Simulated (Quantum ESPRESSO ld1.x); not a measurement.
Species: the protactinium ion Pa54+. Configuration: [Kr] 4d1. Calculated with ld1.x of Quantum ESPRESSO 7.5: scalar-relativistic Kohn-Sham, LDA (Slater exchange, VWN5 correlation), spin-polarised, spherical densities, point nucleus; open shells are filled with parallel spins first.

Radial electron density D(r) = 4 pi r^2 rho(r):

```
   r/bohr * D(r) (the largest magnitude, 176, reaches the edge; | marks zero)
 0.001816 |             *
 0.002032 |               *
 0.002291 |                 *
 0.002583 |                   *
 0.002912 |                      *
 0.003283 |                        *
 0.003702 |                           *
 0.004174 |                              *
 0.004669 |                                *
 0.005264 |                                   *
 0.005935 |                                     *
 0.006692 |                                      *
 0.007545 |                                        *
 0.008507 |                                        *
 0.009592 |                                        *
  0.01073 |                                       *
   0.0121 |                                      *
  0.01364 |                                     *
  0.01538 |                                    *
  0.01734 |                                   *
  0.01955 |                                    *
  0.02204 |                                     *
  0.02465 |                                        *
   0.0278 |                                            *
  0.03134 |                                                *
  0.03534 |                                                    *
  0.03984 |                                                      *
  0.04492 |                                                      *
  0.05065 |                                                   *
  0.05665 |                                                *
  0.06387 |                                           *
  0.07202 |                                        *
   0.0812 |                                        *
  0.09155 |                                           *
   0.1032 |                                              *
   0.1164 |                                                 *
   0.1302 |                                                *
   0.1468 |                                          *
   0.1655 |                                  *
   0.1866 |                         *
   0.2104 |                  *
   0.2372 |               *
   0.2674 |               *
   0.2991 |              *
   0.3373 |           *
   0.3803 |        *
   0.4288 |    *
   0.4834 | *
   0.5451 |*
   0.6146 *
   0.6874 *
    0.775 *
   0.8738 *
   0.9853 *
```

D(r) has 3 maxima, at r = 0.00878, 0.0421, 0.119 bohr, and minima at 0.0175, 0.0774 bohr, inside which lie 1.84, 10.83 electrons.

The calculation behind this took 0.73 s on one thread (processor not recorded).
